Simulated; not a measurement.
`CNB(F)[SiH2]Cl` → `CNBF` + `[SiH]Cl`  (silylene formation by 1,1-elimination)

Computed with an electronic-structure code on PBE0-D4/def2-TZVP structures; ΔE is electronic, products minus reactants. CCSD(T)/CBS adds triple-zeta CCSD(T) − MP2 to the extrapolated MP2 energy (def2 sets, frozen cores). This one scheme is used for every species. Functionals use def2-TZVPP. B3LYP here is the variant with VWN-RPA as its local correlation; programs differ in this. One conformer a species, not always the lowest.

(1) Is it downhill or uphill in electronic energy at CCSD(T)/CBS, and by how much? (Estimate.)

(2) What do these levels give: PBE-D4, r2SCAN-D4, B3LYP-D4, MP2/def2-QZVPP, MP2/CBS(def2), CCSD/CBS(def2)? (Best estimate.)

Largest T1 diagnostic among the species: 0.013.

Answers

(1) The program gave: Uphill: ΔE = +1.90 eV.

(2) Computed: PBE-D4 1.94, r2SCAN-D4 2.08, B3LYP-D4 1.82, MP2/def2-QZVPP 2.01, MP2/CBS(def2) 2.04, CCSD/CBS(def2) 1.86 eV.

From PBE to PBE0 (25 % exact exchange), in def2-TZVPP and without D4, ΔE moves by +0.11 eV. The D4 term adds +0.17 eV with B3LYP and +0.09 eV with PBE0; it sums over pairs of atoms, weighted by their polarisabilities, and B3LYP, whose exchange is more repulsive, gets the larger term. In def2-TZVPP, CCSD(T) changes the Hartree–Fock value by +0.19 eV (the triples alone add +0.04 eV) and MP2 changes it by +0.32 eV.

Wall-clock times of runs on species here (3 to 12 atoms): PBE-D4/def2-TZVPP single point (3 runs), 1.2 to 2.2 s each on 2 threads, plus one NVIDIA H100 GPU for one of the runs; PBE0-D4/def2-TZVP vibrational analysis (2 runs), 11 s to 1.8 min each on 2 threads. The processor was AMD EPYC 7R13 (where recorded). Some hosts and some GPUs were shared, and the program was a development build.
